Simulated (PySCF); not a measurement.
**Cm²⁺: ionisation energy**

Cm²⁺ [Rn] 5f8 (7F) → Cm³⁺ [Rn] 5f7 (8S), as a difference of total energies. Calculation: PySCF 2.14, in cc-pVTZ-X2C (11s10p8d6f3g1h, 161 functions); scalar relativity by spin-free X2C-1e. Correlated levels: valence: [Xe] 4f14 5d10 frozen; valence and next inner shell: [Kr] 4d10 4f14 frozen. The calculations carry no spin-orbit coupling.

Order these methods by the ionisation energy they give, lowest first.
A. PBE0
B. SCS-MP2 (valence)
C. SCS-MP2 (valence and next inner shell)
D. LDA

C (20.203 eV), B (20.346 eV), A (20.544 eV), D (21.496 eV).

A first-order spin-orbit estimate (lowest level to lowest level, LS coupling) adds 0.589 eV.

For comparison: 20.1 ± 0.4 eV (semi-empirical (NIST evaluation); NIST Atomic Spectra Database, ionization energies).
